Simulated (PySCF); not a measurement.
C2H10BP, neutral, multiplicity 1. Atoms are numbered in the order given.

```xyz
14

B     -0.5925     0.4659     0.0000
H     -0.4377     1.6874     0.0000
C     -1.2165    -0.1181     1.3754
H     -2.2718     0.2042     1.4331
H     -0.7294     0.2495     2.2955
H     -1.2275    -1.2224     1.4195
C     -1.2165    -0.1181    -1.3754
H     -2.2718     0.2042    -1.4331
H     -1.2275    -1.2224    -1.4195
H     -0.7294     0.2495    -2.2955
P      1.3607    -0.0342     0.0000
H      2.1494     0.4262    -1.0841
H      1.7464    -1.4019     0.0000
H      2.1494     0.4262     1.0841
```

The structure is a stationary point at B3LYP-D3(BJ)/def2-SVP. The structure was generated by enumeration; whether it is a known compound was not checked.

Computed with r2SCAN/def2-TZVP (PySCF).

Atomic charges (e):

```json
[
 {"atom": "B1", "meta-Löwdin": "-0.21", "Mulliken": "0.01"},
 {"atom": "H2", "meta-Löwdin": "-0.02", "Mulliken": "-0.04"},
 {"atom": "C3", "meta-Löwdin": "-0.44", "Mulliken": "?"},
 {"atom": "H4", "meta-Löwdin": "0.12", "Mulliken": "?"},
 {"atom": "H5", "meta-Löwdin": "0.10", "Mulliken": "?"},
 {"atom": "H6", "meta-Löwdin": "0.10", "Mulliken": "?"},
 {"atom": "C7", "meta-Löwdin": "-0.44", "Mulliken": "?"},
 {"atom": "H8", "meta-Löwdin": "0.12", "Mulliken": "?"},
 {"atom": "H9", "meta-Löwdin": "0.10", "Mulliken": "?"},
 {"atom": "H10", "meta-Löwdin": "0.10", "Mulliken": "?"},
 {"atom": "P11", "meta-Löwdin": "0.42", "Mulliken": "0.05"},
 {"atom": "H12", "meta-Löwdin": "0.02", "Mulliken": "?"},
 {"atom": "H13", "meta-Löwdin": "0.01", "Mulliken": "?"},
 {"atom": "H14", "meta-Löwdin": "0.02", "Mulliken": "?"}
]
```

### Question
Complete the blanks. (An estimate is asked for; the answer gives what the named calculation found.)

### Answer

- C3, Mulliken: -0.43
- H4, Mulliken: 0.11
- H5, Mulliken: 0.09
- H6, Mulliken: 0.09
- C7, Mulliken: -0.43
- H8, Mulliken: 0.11
- H9, Mulliken: 0.09
- H10, Mulliken: 0.09
- H12, Mulliken: 0.09
- H13, Mulliken: 0.08
- H14, Mulliken: 0.09

Computed Mayer and Wiberg (Löwdin basis) orders of the bonds:
| bond | Mayer | Wiberg |
|---|---|---|
| B1–H2 | 0.93 | 0.80 |
| B1–C3 | 0.95 | 1.27 |
| C3–H4 | 0.96 | 0.86 |
| C3–H5 | 0.97 | 0.89 |
| C3–H6 | 0.96 | 0.88 |
| B1–C7 | 0.95 | 1.27 |
| C7–H8 | 0.96 | 0.86 |
| C7–H9 | 0.96 | 0.88 |
| C7–H10 | 0.97 | 0.89 |
| B1–P11 | 0.71 | 1.15 |
| P11–H12 | 0.95 | 0.96 |
| P11–H13 | 0.93 | 0.96 |
| P11–H14 | 0.95 | 0.96 |
